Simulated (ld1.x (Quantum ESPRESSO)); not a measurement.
# LDA (PZ) PAW dataset for Th, scalar-relativistic all-electron reference.

Th (Z = 90), PAW, made with ld1.x (Quantum ESPRESSO) 7.5 (LDA (PZ), scalar-relativistic). Core [Xe] 4f14 5d10, reference 5f0 6s2 6p6 6d2 7s0 7p0 (charge +2). Waves: 6s (bound): rcut 1.90, rcutus 2.25 bohr; 7s (bound, empty): rcut 1.90, rcutus 2.25 bohr; 6p (bound): rcut 2.95, rcutus 3.25 bohr; 7p (bound, empty): rcut 2.95, rcutus 3.25 bohr; 6d (bound): rcut 3.35, rcutus 4.35 bohr; 6d channel at -0.3 Ry: rcut 3.35, rcutus 4.35 bohr; 5f (bound, empty): rcut 1.00, rcutus 1.35 bohr; 5f channel at 0.3 Ry: rcut 1.00, rcutus 1.35 bohr. Local part: all-electron potential smoothed inside 2.65 bohr (lloc = -1). Core correction: Bessel-smoothed model core inside 1.35 bohr. Augmentation charge: BESSEL, radius 1.05 bohr.

All-electron outer shells of the reference configuration (LDA (PZ), scalar-relativistic, ld1.x):

| shell | level (eV) | outermost node (bohr) | outermost maximum (bohr) |
| --- | --- | --- | --- |
| 5p | -203.66 | 0.42 | 0.73 |
| 5d | -104.06 | 0.44 | 0.84 |
| 6s | -59.16 | 0.81 | 1.40 |
| 6p | -36.37 | 0.92 | 1.67 |
| 5f | -16.90 | 0.46 | 1.15 |
| 7s | -15.30 | 1.80 | 3.24 |
| 6d | -15.11 | 1.12 | 2.34 |
| 7p | -10.40 | 2.20 | 4.06 |

Question: Is the overlap operator S = 1 + Σ q|β⟩⟨β| positive definite (Bessel basis up to 400 Ry)?

Answer: No: its lowest eigenvalue is -1.148, in the d channel, so the generalised eigenproblem breaks down once the basis is large enough.

Test run stopped at test 1 of 9 (negative rho).

The ghost test of this file was not conclusive. Its overlap operator is not positive definite in a basis up to 400 Ry (lowest eigenvalue s -0.09, p -0.11, d -1.15), so the file is unfit for use: the generalised eigenproblem breaks down once the basis is large enough, and its test numbers describe a broken file.

Time and hardware: the run behind this took 1.3 s (wall time) on one thread (processor not recorded).
